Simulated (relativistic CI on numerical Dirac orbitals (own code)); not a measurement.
## Fm XXXVII: computed level list

Calculated at this level of theory: Dirac-Coulomb-Breit CI, KLI orbitals optimised for each configuration, model QED (radiative potential, 1s self-energy scaled to tabulated hydrogen-like ionisation energies), unscaled Slater integrals (own radial code, finite nucleus).

Configurations in the expansion (outside the closed core [Kr] 4d10): 4f¹⁴5s²5p², 4f¹⁴5s5p³, 4f¹⁴5s²5p5d, 4f¹⁴5p⁴, 4f¹⁴5s²5d², 4f¹⁴5s5p²5d, 4f¹⁴5s²5p5f, 4f¹⁴5s²5p5g, 4f¹⁴5s5p²5f, 4f¹⁴5p²5d², 4f¹⁴5s²5f², 4f¹²5s²5p⁴, 4f¹³5s²5p³, 4f¹⁴5p³5d, 4f¹⁴5s5p5d², 4f¹⁴5s5p²5g, 4f¹⁴5s²5d5f, 4f¹³5s5p⁴, 4f¹⁴5s²5p6s, 4f¹⁴5s²5d6s, 4f¹⁴5s²5g², 4f¹⁴5p²5f², 4f¹⁴5s²5p6p, 4f¹⁴5p³5f, 4f¹⁴5s²5d5g, 4f¹⁴5s5p5d5f, 4f¹³5s5p³5d, 4f¹⁴5p³6s, 4f¹³5s²5p5d², 4f¹³5s²5p²5d, 4f¹⁴5s5p5d6s, 4f¹⁴5s²5f6s, 4f¹⁴5s5p²6s, 4f¹⁴5s²5p6d, 4f¹⁴5p²5g², 4f¹⁴5s²6s². Levels of other configurations are missing.

The lowest level is 4f¹⁴5s²5p² ³P0, with 69 % of that term; Hund's rules for 4f¹⁴5s²5p² give ³P with J = 0, in agreement.

| No. | Configuration | Term | J | E (eV) | % | Next component (%) | Landé g | Lifetime (s) |
| --- | --- | --- | --- | --- | --- | --- | --- | --- |
| 1 | 4f¹⁴5s²5p² | ³P | 0 | 0.000 | 69 | 31 ¹S |  |  |
| 2 | 4f¹⁴5s²5p² | ³P | 1 | 120.099 | 100 |  | 1.498 | 9.79e-08 |
| 3 | 4f¹⁴5s²5p² | ¹D | 2 | 123.196 | 65 | 35 ³P | 1.171 | 5.19e-07 |
| 4 | 4f¹⁴5s5p³ | ³P° | 2 | 204.159 | 47 | 28 ⁵S° | 1.537 | 3.13e-11 |
| 5 | 4f¹⁴5s5p³ | ³D° | 1 | 215.253 | 32 | 28 ¹P° | 1.101 | 1.18e-12 |
| 6 | 4f¹⁴5s²5p² | ³P | 2 | 245.754 | 64 | 35 ¹D | 1.322 | 2.32e-08 |
| 7 | 4f¹⁴5s²5p5d | ³F° | 2 | 250.571 | 75 | 20 ¹D° | 0.760 | 3.17e-11 |
| 8 | 4f¹⁴5s²5p² | ¹S | 0 | 252.575 | 68 | 31 ³P |  | 2.16e-08 |
| 9 | 4f¹⁴5s²5p5d | ³D° | 1 | 263.606 | 50 | 29 ¹P° | 0.847 | 3.04e-13 |
| 10 | 4f¹⁴5s²5p5d | ³P° | 2 | 279.562 | 45 | 33 ³D° | 1.299 | 1.83e-12 |
| 11 | 4f¹⁴5s²5p5d | ³F° | 3 | 280.001 | 51 | 26 ¹F° | 1.116 | 2.45e-12 |
| 12 | 4f¹⁴5s5p³ | ³D° | 2 | 321.192 | 50 | 45 ⁵S° | 1.543 | 2.29e-12 |
| 13 | 4f¹⁴5s5p³ | ³D° | 3 | 328.042 | 96 | 2 4f¹⁴5s²5p5d ³F° | 1.323 | 3.00e-12 |
| 14 | 4f¹⁴5s5p³ | ³P° | 0 | 331.981 | 97 | 3 4f¹⁴5s²5p5d ³P° |  | 1.75e-12 |
| 15 | 4f¹⁴5s5p²5d | ³D | 1 | 335.361 | 44 | 39 ⁵F | 0.450 | 1.20e-11 |
| 16 | 4f¹⁴5s5p³ | ³P° | 1 | 338.020 | 42 | 21 ³D° | 1.299 | 9.62e-13 |
| 17 | 4f¹⁴5s5p²5d | ³D | 2 | 338.027 | 30 | 19 ⁵F | 1.140 | 1.18e-11 |
| 18 | 4f¹⁴5s5p³ | ¹D° | 2 | 339.157 | 71 | 15 ³D° | 1.091 | 6.73e-13 |
| 19 | 4f¹⁴5s5p³ | ³S° | 1 | 340.083 | 36 | 23 ³D° | 1.354 | 5.58e-13 |
| 20 | 4f¹⁴5s5p²5d | ³D | 3 | 362.730 | 34 | 20 ⁵D | 1.351 | 2.20e-12 |
| 21 | 4f¹⁴5s5p²5d | ³F | 2 | 368.055 | 28 | 24 ³D | 1.033 | 2.19e-12 |
| 22 | 4f¹⁴5s²5p5d | ³D° | 2 | 381.899 | 49 | 24 ¹D° | 1.048 | 3.57e-13 |
| 23 | 4f¹⁴5s²5p5d | ³P° | 0 | 383.330 | 96 | 3 4f¹⁴5s5p³ ³P° |  | 4.30e-13 |
| 24 | 4f¹⁴5s²5p5d | ³P° | 1 | 383.423 | 56 | 36 ³D° | 1.116 | 4.11e-13 |
| 25 | 4f¹⁴5s²5p5d | ³F° | 3 | 383.544 | 46 | 34 ¹F° | 1.099 | 4.56e-13 |
| 26 | 4f¹⁴5s²5p5d | ³F° | 4 | 396.774 | 99 |  | 1.247 | 5.15e-08 |
| 27 | 4f¹⁴5s²5p5d | ³P° | 2 | 400.619 | 44 | 39 ¹D° | 1.251 | 3.31e-12 |
| 28 | 4f¹⁴5s²5p5d | ³D° | 3 | 410.731 | 59 | 39 ¹F° | 1.199 | 8.57e-13 |
| 29 | 4f¹⁴5s²5p5d | ¹P° | 1 | 412.512 | 64 | 23 ³P° | 1.069 | 1.43e-12 |
| 30 | 4f¹⁴5p⁴ | ³P | 2 | 422.890 | 60 | 29 ¹D | 1.306 | 7.65e-13 |
| 31 | 4f¹⁴5p⁴ | ¹S | 0 | 428.578 | 57 | 32 ³P |  | 8.62e-13 |
| 32 | 4f¹³5s²5p³ | ³G | 5 | 428.723 | 52 | 24 ⁵F | 1.201 | 1.87e-05 |
| 33 | 4f¹³5s²5p³ | ³D | 2 | 429.396 | 31 | 28 ¹D | 1.050 | 3.83e-10 |
| 34 | 4f¹³5s²5p³ | ³F | 3 | 430.626 | 35 | 28 ³D | 1.135 | 1.20e-09 |
| 35 | 4f¹³5s²5p³ | ³F | 4 | 432.243 | 50 | 18 ¹G | 1.181 | 7.10e-09 |
| 36 | 4f¹⁴5s²5p5f | ³G | 3 | 435.483 | 66 | 17 ¹F | 0.824 | 2.12e-12 |
| 37 | 4f¹⁴5s²5p5f | ³F | 2 | 440.114 | 43 | 28 ¹D | 0.880 | 1.71e-12 |
| 38 | 4f¹⁴5s²5p5f | ³G | 4 | 444.450 | 38 | 26 ¹G | 1.087 | 2.45e-12 |
| 39 | 4f¹⁴5s²5p5f | ³D | 3 | 444.607 | 46 | 25 ³F | 1.201 | 1.69e-12 |
| 40 | 4f¹³5s²5p³ | ³D | 1 | 446.694 | 59 | 23 ⁵F | 0.491 | 3.74e-10 |
| 41 | 4f¹⁴5s5p²5d | ⁵D | 0 | 448.087 | 83 | 14 ³P |  | 1.08e-11 |
| 42 | 4f¹⁴5s5p²5d | ⁵D | 1 | 448.577 | 52 | 22 ⁵F | 1.132 | 1.25e-11 |
| 43 | 4f¹⁴5s5p²5d | ⁵F | 2 | 448.822 | 38 | 18 ³F | 1.076 | 3.79e-12 |
| 44 | 4f¹³5s²5p³ | ³G | 4 | 448.888 | 26 | 23 ¹G | 1.041 | 3.03e-10 |
| 45 | 4f¹³5s²5p³ | ³F | 2 | 450.346 | 42 | 17 ⁵F | 0.884 | 1.64e-11 |

Energies count from the lowest computed level; ° marks odd parity; lifetimes are radiative, by E1, M1, E2, M2 decay to levels of this space only.

The mean weight of the leading LS term, summed over parents, in these 45 levels is 55 %, and that of the leading jj configuration (from the same eigenvectors) 95 %, so jj coupling describes them better and the LS labels are nominal.

At this charge energies of transitions that change n are usually good to better than 1 %, and those within a shell (Δn = 0) to a few per cent.

LS names give the leading component of a level, which can be under half, so a name can repeat, a term be missing and a line seem to break the LS rules.

The calculation behind this took 3.2 s of wall time on one thread (processor not recorded).
